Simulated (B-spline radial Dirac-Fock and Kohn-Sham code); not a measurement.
# X-ray scattering factor of Pu⁴⁰⁺

System: Pu⁴⁰⁺, [Kr] 4d10 4f8.

Input file task.json (cfg lists n, l and occupation; rrms is the nuclear radius in fm):

```json
{"items": [{
  "Z": 94,
  "q": 40,
  "cfg": [[1, 0, 2], [2, 0, 2], [2, 1, 6], [3, 0, 2], [3, 1, 6], [3, 2, 10], [4, 0, 2], [4, 1, 6], [4, 2, 10], [4, 3, 8]],
  "A": 244,
  "rrms": 5.8948,
  "do": ["scatter"],
  "s": [0.0, 0.05, 0.06, 0.08, 0.09, 0.12, 0.14, 0.17, 0.21, 0.26, 0.32, 0.4, 0.49, 0.6, 0.74, 0.91, 1.12, 1.37, 1.68, 2.07, 2.54, 3.12, 3.84],
  "pz": [0, 0.1, 0.15, 0.21, 0.31, 0.45, 0.66, 0.96, 1.4, 2.1, 3.0, 4.4, 6.4, 9.3, 14.0, 20.0, 29.0, 42.0, 61.0, 90.0, 130.0],
  "hv_scatter": [1000, 2000, 5000, 20000, 30000, 50000, 200000, 500000]
}]}
```

Launch: `python xray_run.py task.json out`

These are calculated numbers from a radial finite-basis atomic code; the model is Dirac-Fock orbitals of the configuration average with a finite nucleus. f₀ is the Fourier transform of the spherical electron density, S the Waller-Hartree incoherent function, and s = sin θ/λ. The electron scattering factor follows from the Mott-Bethe formula f_e = 0.023934 Å⁻¹·(Z − f₀)/s².

```
s (Å⁻¹)      f₀       S  f_e (Å)
      0  54.000   0.000        –
   0.05  53.938   0.045  383.541
   0.06  53.910   0.065  266.530
   0.08  53.841   0.116  150.184
   0.09  53.798   0.147  118.788
   0.12  53.642   0.260   67.078
   0.14  53.514   0.353   49.438
   0.17  53.286   0.518   33.718
   0.21  52.915   0.785   22.297
   0.26  52.351   1.190   14.746
   0.32  51.531   1.774    9.926
    0.4  50.215   2.700    6.550
   0.49  48.469   3.909    4.539
    0.6  46.026   5.567    3.189
   0.74  42.575   7.848    2.248
   0.91  38.153  10.691    1.614
   1.12  32.809  14.080    1.168
   1.37  27.203  17.757    0.852
   1.68  21.886  21.767    0.612
   2.07  17.613  26.138    0.427
   2.54  14.694  30.582    0.294
   3.12  12.289  34.876    0.201
   3.84   9.683  38.702    0.137
```

f₀ starts at the number of electrons, 54, and has fallen to half at s ≈ 1.38 Å⁻¹. The sum of ⟨r²⟩ over the electrons is 3.387 bohr². For an ion f_e diverges as s goes to zero, because of the net charge.
